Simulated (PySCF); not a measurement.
Cartesian coordinates in Å; atom numbers follow the order of the lines, from 1:
```xyz
19

W    -0.100    0.048   -1.005
C     0.011    0.144    1.203
C     0.613   -0.941    2.038
N    -0.440    1.155    1.913
H     0.052   -1.874    1.876
H     1.637   -1.143    1.691
H     0.636   -0.723    3.121
H    -0.872    1.953    1.459
H    -0.377    1.183    2.930
C    -0.182   -0.058   -3.048
O    -0.228   -0.113   -4.194
C     1.959    0.150   -1.047
O     3.105    0.197   -1.038
C    -2.154   -0.052   -0.869
O    -3.296   -0.100   -0.770
C    -0.218    2.093   -1.130
O    -0.294    3.237   -1.203
C     0.012   -2.008   -0.935
O     0.072   -3.153   -0.908
```

Geometry: PBE0-D3(BJ)/def2-SVP; GIAO absolute shieldings from PySCF, gas phase, scalar relativity only through the core potential, averaged over equivalent atoms.

At KT2/pcSseg-1 (def2-TZVP on W) (286 basis functions):
```csv
atoms,σ (ppm)
C2,-71.2
C10,-16.9
C12/C14/C16/C18,-9.4
C3,138.8
N4,75.9
H8/H9,23.96
H5/H6/H7,28.46
O11,-88.3
O13/O15/O17/O19,-57.5
```

Task: Estimate the result of repeating the calculation with PBE0/pcSseg-1 (def2-TZVP on W).

Result: 
```tsv
atoms	σ at PBE0/pcSseg-1 (def2-TZVP on W)	change
C2	-104.4	-33.2
C10	-38.7	-21.8
C12/C14/C16/C18	-31.1	-21.7
C3	139.7	+0.9
N4	68.7	-7.2
H8/H9	23.85	-0.11
H5/H6/H7	28.46	+0.00
O11	-105.9	-17.6
O13/O15/O17/O19	-75.0	-17.5
```

The largest change is at C2 (carbon bonded to C, N, W). Cost: 286 basis functions. The order of the carbon signals is the same at both levels.

W is described by an effective core potential, so it has no shielding of its own here; spin–orbit effects on the atoms bonded to it, which can be large, are absent, and the values of these neighbours are rough. The averaged H atoms aren't alike in the static structure (σ from 28 to 30 ppm); the average presumes fast exchange among these sites.

Wall times with 19 atoms in the input: KT2/pcSseg-1 W:def2-TZVP NMR shielding, 47 s; PBE0/pcSseg-1 W:def2-TZVP NMR shielding, 56 s. They ran on 2 threads of Intel Xeon 6975P-C. This isn't a like-for-like benchmark. The hosts were shared, so the times are rough.
